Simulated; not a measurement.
# Ligand exchange: Ge(CH3)3Br + GeH2(CH3)Cl → GeH(CH3)2Br + C2H7ClGe

Species: Ge(CH3)3Br, singlet; GeH2(CH3)Cl, singlet; GeH(CH3)2Br, singlet; C2H7ClGe `C[CH2][GeH2][Cl]`, singlet. The partners trade CH3 for H: Ge–CH3 and C–H bonds give way to Ge–H and C–CH3.

Shapes, held fixed at every level: PBE0-D4/def2-TZVP. Flexible molecules stand in one conformer, not always the lowest. Programs: an electronic-structure code. Electronic energies: no zero-point or thermal term.

```json
{"level": "HF/def2-TZVPP", "kind": "Hartree–Fock", "ΔE (kJ/mol)": "+43.7", "less CCSD(T)/def2-TZVPP": "-6.5"}
{"level": "PBE-D4/def2-TZVPP", "kind": "GGA", "ΔE (kJ/mol)": "+45.4", "less CCSD(T)/def2-TZVPP": "-4.8"}
{"level": "r2SCAN-D4/def2-TZVPP", "kind": "meta-GGA", "ΔE (kJ/mol)": "+48.8", "less CCSD(T)/def2-TZVPP": "-1.4"}
{"level": "PBE0-D4/def2-TZVPP", "kind": "global hybrid", "ΔE (kJ/mol)": "+46.0", "less CCSD(T)/def2-TZVPP": "-4.2"}
{"level": "wB97M-V/def2-TZVPP", "kind": "range-separated hybrid", "ΔE (kJ/mol)": "+47.8", "less CCSD(T)/def2-TZVPP": "-2.4"}
{"level": "wB97X-V/def2-TZVPP", "kind": "range-separated hybrid", "ΔE (kJ/mol)": "+45.8", "less CCSD(T)/def2-TZVPP": "-4.4"}
{"level": "MP2/def2-TZVPP", "kind": "perturbation theory", "ΔE (kJ/mol)": "+53.7", "less CCSD(T)/def2-TZVPP": "+3.5"}
{"level": "CCSD(T)/def2-TZVPP", "kind": "coupled cluster or CI", "ΔE (kJ/mol)": "+50.2", "less CCSD(T)/def2-TZVPP": "0.0"}
```

The highest level, CCSD(T)/def2-TZVPP, gives ΔE = +50.2 kJ/mol; the levels span +43.7 to +53.7. The column of differences is taken from that level and isn't an error. No measured value is set beside it here. Relativity is left out for Br, Ge. Outer-core shells of Br, Ge are correlated in most correlated rows, in sets that cover them unevenly.

Cost: 27 timed runs behind this (inputs of 8 to 14 atoms) needed 2.2 s to 2.5 min of wall time each (median 7.5 s), on 2 to 4 threads of AMD EPYC 7R13 (where recorded), plus one NVIDIA H100 GPU for 8 of the runs. Some hosts and some GPUs were shared, and the program was a development build.
